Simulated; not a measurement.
A set of 12 reactions (group exchange), with CCSD(T)/CBS values in kJ/mol:

| reaction | ΔE |
| --- | --- |
| `[CH3][SnH]([AlH2])[SiH3]` + `CC(C)CO` → `[CH3][SnH]([CH3])[SiH3]` + `C[CH]([AlH2])CO` | 45.1 |
| `[NH2][AlH][CH]1CC1` + `CC(C)N` → `C[CH](C)[AlH][NH2]` + `NC1CC1` | 28.2 |
| `C[O][In]([SH])[O]C` + `B[SiH](C)C` → `B[Si](C)(C)C` + `C[O][In]([OH])[SH]` | -104.5 |
| `[NH2][AlH][SiH2]O` + `SC[TeH]` → `[NH2][AlH][SiH2][TeH]` + `OCS` | 53.3 |
| `NC1=CS1` + `CF` → `FCC1=CS1` + NH₃ | -16.7 |
| `O[SiH](Cl)O[Si](O)(F)F` + `C[SiH2]O` → `C[Si@@H](O)[Si@H](O)Cl` + `O[Si](O)(F)F` | 150.1 |
| `CC[SiH2][TeH]` + `N[SiH](O)O` → `N[Si](O)(O)[TeH]` + `CC[SiH3]` | 1.7 |
| `NB1N=C1O` + `NCN` → `OC1=NB1` + `NC(N)N` | 131.7 |
| `B[SiH2]CN` + `C[CH]1[NH][AlH]1` → `B[SiH2][CH]1[NH][AlH]1` + `CCN` | -21.2 |
| `[SH][GeH3]` + `BCO` → `B[CH](O)[GeH3]` + H₂S | 45.7 |
| `C=NC(C)(F)F` + `CCl` → `CC(F)(F)CCl` + `C=N` | 3.8 |
| `OBCS[SiH3]` + `OCCO` → `OBCCO` + `OCS[SiH3]` | 9.2 |

Isolated molecules relaxed with PBE0-D4/def2-TZVP; ΔE leaves out vibrations. CCSD(T)/CBS adds triple-zeta CCSD(T) − MP2 to the extrapolated MP2 energy (def2 sets, frozen cores). This one scheme is used for every species. Functionals use def2-TZVPP. B3LYP here is the variant with VWN-RPA as its local correlation; programs differ in this. Elements past krypton have def2 core potentials. For Ge, In, Sn, Te outer-core shells are correlated without core-valence functions, which leaves a few kJ/mol of doubt a bond. Scalar relativity is left out up to krypton. Each species was taken in one conformer, which may not be the lowest. Close contacts that the SMILES don't draw, and that count in the energies: O···B 1.68 Å in `BCO`.

(1) Give the mean, mean absolute and largest difference (level minus CCSD(T)/CBS, kJ/mol) for: PBE-D4, PBE0-D4, B3LYP-D4, ωB97M-V, B2PLYP, r2SCAN, PBE0, MP2/def2-TZVPP, CCSD/def2-TZVPP, CCSD(T)/def2-TZVPP, HF/def2-QZVPP, MP2/def2-QZVPP, MP2/CBS(def2), CCSD/CBS(def2). (Best estimate.)

The largest T1 diagnostic in the set is 0.016, for `C[O][In]([OH])[SH]` (customary mark 0.02).

CCSD(T)/CBS is a level of theory with its own doubt, and the functionals carry their triple-zeta basis error, so these figures describe this set and don't rank the functionals.

Results:

(1) The calculation gave: 
```json
{"level": "PBE-D4", "mean": "-2.8", "mean absolute": "8.6", "largest": "-27.8"}
{"level": "PBE0-D4", "mean": "-1.1", "mean absolute": "6.8", "largest": "-17.0"}
{"level": "B3LYP-D4", "mean": "1.2", "mean absolute": "4.4", "largest": "11.6"}
{"level": "ωB97M-V", "mean": "0.2", "mean absolute": "3.0", "largest": "6.4"}
{"level": "B2PLYP", "mean": "2.5", "mean absolute": "3.4", "largest": "8.3"}
{"level": "r2SCAN", "mean": "0.3", "mean absolute": "4.8", "largest": "12.4"}
{"level": "PBE0", "mean": "-0.2", "mean absolute": "7.6", "largest": "-18.0"}
{"level": "MP2/def2-TZVPP", "mean": "1.1", "mean absolute": "2.7", "largest": "6.7"}
{"level": "CCSD/def2-TZVPP", "mean": "1.6", "mean absolute": "1.9", "largest": "5.6"}
{"level": "CCSD(T)/def2-TZVPP", "mean": "0.6", "mean absolute": "1.3", "largest": "3.2"}
{"level": "HF/def2-QZVPP", "mean": "7.7", "mean absolute": "7.8", "largest": "27.3"}
{"level": "MP2/def2-QZVPP", "mean": "0.9", "mean absolute": "3.0", "largest": "-7.1"}
{"level": "MP2/CBS(def2)", "mean": "0.6", "mean absolute": "2.9", "largest": "-8.6"}
{"level": "CCSD/CBS(def2)", "mean": "1.0", "mean absolute": "1.0", "largest": "3.3"}
```

Wall-clock times of runs on species here (3 to 16 atoms): PBE-D4/def2-TZVPP single point (48 runs), 0.2 to 7 s each on 2 to 4 threads, plus one NVIDIA H100 GPU for 4 of the runs; B3LYP-D4/def2-TZVPP single point (48 runs), 0.25 to 16 s each on 2 to 4 threads, plus one NVIDIA H100 GPU for 4 of the runs; wB97M-V/def2-TZVPP single point (48 runs), 0.7 to 30 s each on 2 to 4 threads, plus one NVIDIA H100 GPU for 4 of the runs; CCSD(T)/def2-QZVPP single point (8 runs), 8 to 28 s each on 2 threads, plus one NVIDIA H100 GPU for 3 of the runs; PBE0-D4/def2-TZVP relaxation (48 runs), 0.6 s to 2.2 min each on 2 to 4 threads, plus one NVIDIA H100 GPU for 6 of the runs; PBE0-D4/def2-TZVP vibrational analysis (34 runs), 2.9 s to 5.4 min each on 2 to 4 threads, plus one NVIDIA H100 GPU for 3 of the runs. They ran on various AMD EPYC, Arm Neoverse and Intel Xeon processors (where recorded). Some hosts and some GPUs were shared, and the program was a development build.
